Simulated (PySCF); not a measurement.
PySCF 2.14 output of an unrestricted BP86 calculation on a single atom or ion in ANO-RCC-VTZP, with scalar relativity by spin-free X2C-1e:

```
SCF conv_tol = 1e-09
number electrons alpha = 51  beta = 44
    A. D. Becke.,  Phys. Rev. A 38, 3098 (1988)
    J. P. Perdew.,  Phys. Rev. B 33, 8822 (1986)
cycle= 1 E= -31237.0736168281  delta_E= -0.0276  |g|= 0.121  |ddm|= 0.225
cycle= 2 E= -31237.0724292101  delta_E= 0.00119  |g|= 0.141  |ddm|= 0.0599
cycle= 3 E= -31237.0750023883  delta_E= -0.00257  |g|= 0.0138  |ddm|= 0.0415
cycle= 4 E= -31237.0750356895  delta_E= -3.33e-05  |g|= 0.000774  |ddm|= 0.00509
cycle= 5 E= -31237.0750358414  delta_E= -1.52e-07  |g|= 0.000107  |ddm|= 0.000438
cycle= 6 E= -31237.0750358442  delta_E= -2.76e-09  |g|= 2.23e-06  |ddm|= 5.42e-05
cycle= 7 E= -31237.0750358442  delta_E= -2.18e-11  |g|= 4.56e-08  |ddm|= 2.12e-06
converged SCF energy = -31237.0750358442  <S^2> = 15.755352  2S+1 = 8.0013378
```

The run itself started from symmetry-adapted Hartree-Fock orbitals and held the occupation by maximum overlap, on a logarithmic radial grid, so the iterations belong to that start.

**Question.** Which element, charge and spin multiplicity is this?

**Answer.** Cm⁺ (curium, charge +1), multiplicity 8; the state was [Rn] 5f7 7s2, high-spin 8S determinant.

Spin-orbit coupling, which splits the p, d and f shells strongly at this Z, is absent.
